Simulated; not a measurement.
Question: Valence configurations of neutral hassium (all share [Rn]). Method: scalar-relativistic Kohn-Sham, r2SCAN, spin-unpolarised, spherical densities, finite nucleus; meta-GGA in the generalised Kohn-Sham scheme; Fermi nuclear charge, rms radius 5.97 fm (estimated from 0.836 A^(1/3) + 0.57 fm); computed with a radial shooting solver on a logarithmic mesh with Libxc functionals. Order these by energy: 5f13 6d7 7s2; 5f13.5 6d6.5 7s2; 5f14 6d6 7s2; 5f14 6d5.5 7s2 7p0.5; 5f14 6d6 7s1 7p1; 5f12 6d8 7s2; 5f13 6d6 7s2 7p1; 5f14 6d7 7s1; 5f14 6d6 7s1.5 7p0.5; 5f13.5 6d8.5.

Answer: From the lowest, in eV above it: 5f14 6d6 7s2 0.000; 5f14 6d5.5 7s2 7p0.5 2.437; 5f14 6d7 7s1 2.769; 5f14 6d6 7s1.5 7p0.5 3.606; 5f14 6d6 7s1 7p1 7.291; 5f13.5 6d6.5 7s2 19.895; 5f13.5 6d8.5 25.000; 5f13 6d7 7s2 41.000; 5f13 6d6 7s2 7p1 47.323; 5f12 6d8 7s2 86.855. NIST lists [Rn] 5f14 6d6 7s2 as the ground configuration; this level of theory agrees among the configurations tried. The energies are those of spherical spin-averaged densities, not of single terms.

Timing: 10 timed runs behind this took 0.2 to 0.22 s of wall time each (median 0.21 s), on one thread (processor not recorded).
